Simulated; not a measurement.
A nudged elastic band was laid between two geometries of FGeH5N2 (9 atoms, charge 0, multiplicity 1).

Method: RKS PBE-D4/def2-SVP.

| Property | Result |
| --- | --- |
| movable images | 5 |
| climbing image | yes |
| spring | 5.0 eV/Å² |
| optimiser | quadratic models (default) |
| start path | through a guess of the saddle point |
| force threshold | 0.03 eV/Å |
| iteration limit | 60 |
| end points | relaxed |

Image 0:

```xyz
9
Properties=species:S:1:pos:R:3
N -0.889 1.157 -0.496
Ge 0.384 -0.158 -0.380
N 0.304 -0.754 1.342
F -0.162 -1.329 -1.590
H -1.076 1.462 -1.458
H -0.681 1.983 0.076
H 1.870 0.115 -0.739
H 0.974 -1.490 1.586
H -0.636 -1.033 1.642
```

Image 6:

```xyz
9
Properties=species:S:1:pos:R:3
N -0.490 1.436 -0.559
Ge 0.430 -0.140 -0.401
N 0.307 -0.680 1.346
F -0.304 -1.309 -1.523
H -0.962 1.550 -1.463
H -1.182 1.560 0.189
H 1.911 -0.044 -0.824
H 0.999 -1.392 1.606
H -0.622 -1.026 1.612
```

Which bonds break or form, and what moves?

No bond is made or broken. The height of N1 over the plane of its neighbours goes from -0.35 to 0.36 Å.

What energy profile does the band end with?

It converged. The highest image is number 3 of 0 to 6, 1.2 kcal/mol above the first end and 1.1 kcal/mol above the last; the last end lies 0.2 kcal/mol above the first. A vibrational analysis at the climbing image gives one clearly imaginary mode, 371i cm⁻¹: a first-order saddle point.

| image | path coordinate (Å) | energy (kcal/mol) | height of N1 over the plane of its neighbours (Å) |
| --- | --- | --- | --- |
| 0 | 0.00 | 0.0 | -0.35 |
| 1 | 0.19 | 0.1 | -0.33 |
| 2 | 0.37 | 0.7 | -0.18 |
| 3 | 0.56 | 1.2 | 0.02 |
| 4 | 0.76 | 0.6 | 0.23 |
| 5 | 0.96 | 0.2 | 0.35 |
| 6 | 1.15 | 0.2 | 0.36 |

What is the geometry of the highest image?


```xyz
9
Properties=species:S:1:pos:R:3
N -0.669 1.260 -0.577
Ge 0.420 -0.171 -0.410
N 0.304 -0.702 1.337
F -0.204 -1.343 -1.585
H -1.104 1.527 -1.459
H -0.936 1.827 0.225
H 1.915 -0.019 -0.784
H 0.992 -1.410 1.615
H -0.630 -1.016 1.621
```

What are the harmonic wavenumbers there?

371i, 130, 198, 231, 258, 300, 511, 652, 664, 698, 734, 744, 784, 885, 1449, 1494, 2089, 3456, 3540, 3557, 3663 cm⁻¹.

Time of the run: 37 s on 2 threads of AMD EPYC 9R14 (Zen 4), on a shared host, peak memory 0.16 GiB.
